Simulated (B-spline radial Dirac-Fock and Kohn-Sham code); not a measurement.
These are calculated numbers from a B-spline atomic structure program; the model is independent-particle radiative and Coulomb Auger rates from relativistic LDA hole-state orbitals, with Dirac-Fock energies. Free neutral atoms.

Q: Order these holes by fluorescence yield, smallest first.
A. Eu L3 (2p3/2)
B. Bi M5 (3d5/2)
C. Rh K (1s)
D. Db L2 (2p1/2)
E. Pm M5 (3d5/2)

A: E (0.00392), B (0.0301), A (0.158), D (0.589), C (0.807).
